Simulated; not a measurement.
The protactinium ion Pa2+, 89 electrons, occupied as [Rn] 5f2 6d1. All-electron calculation, Dirac Kohn-Sham, LB94 model potential, spin-unpolarised, spherical densities, finite nucleus; open shells fill j = l - 1/2 first; Fermi nuclear charge, rms radius 5.6995 fm. Program: a radial shooting solver on a logarithmic mesh with Libxc functionals.

Normalised radial functions P(r) = r R(r) (large component), r in bohr:

| r | 5d3/2 | 6s1/2 | 6d3/2 |
|---|---|---|---|
| 0.000745 | 0.0000 | 0.0534 | 0.0000 |
| 0.001185 | 0.0001 | 0.0720 | 0.0000 |
| 0.001885 | 0.0003 | 0.0938 | 0.0001 |
| 0.002997 | 0.0008 | 0.1158 | 0.0002 |
| 0.004729 | 0.0022 | 0.1294 | 0.0007 |
| 0.007521 | 0.0065 | 0.1191 | 0.0020 |
| 0.01196 | 0.0194 | 0.0617 | 0.0059 |
| 0.01887 | 0.0546 | -0.0517 | 0.0165 |
| 0.03001 | 0.1416 | -0.1755 | 0.0427 |
| 0.04774 | 0.3064 | -0.1543 | 0.0922 |
| 0.07592 | 0.4721 | 0.1144 | 0.1415 |
| 0.1198 | 0.3284 | 0.2629 | 0.0966 |
| 0.1905 | -0.3345 | -0.1741 | -0.1038 |
| 0.303 | -0.6482 | -0.2887 | -0.1861 |
| 0.478 | 0.3204 | 0.4660 | 0.1232 |
| 0.7603 | 1.2263 | 0.1164 | 0.3029 |
| 1.209 | 0.7769 | -0.9282 | -0.1547 |
| 1.923 | 0.1574 | -0.6847 | -0.6451 |
| 3.034 | 0.0090 | -0.1404 | -0.5885 |
| 4.826 | 0.0001 | -0.0058 | -0.2040 |
| 7.675 | 0.0000 | 0.0000 | -0.0188 |

5d3/2: eigenvalue -117.01 eV, 2 radial nodes at r = 0.155, 0.427 bohr, <r> = 0.888 bohr, 90 % of the charge inside 1.29 bohr. 6s1/2: eigenvalue -64.300 eV, 5 radial nodes at r = 0.0157, 0.0644, 0.165, 0.365, 0.795 bohr, <r> = 1.50 bohr, 90 % of the charge inside 2.13 bohr. 6d3/2: eigenvalue -19.746 eV, 3 radial nodes at r = 0.154, 0.415, 1.08 bohr, <r> = 2.67 bohr, 90 % of the charge inside 3.93 bohr.

Cost: the calculation behind this took 0.21 s (wall time) on one thread (processor not recorded).
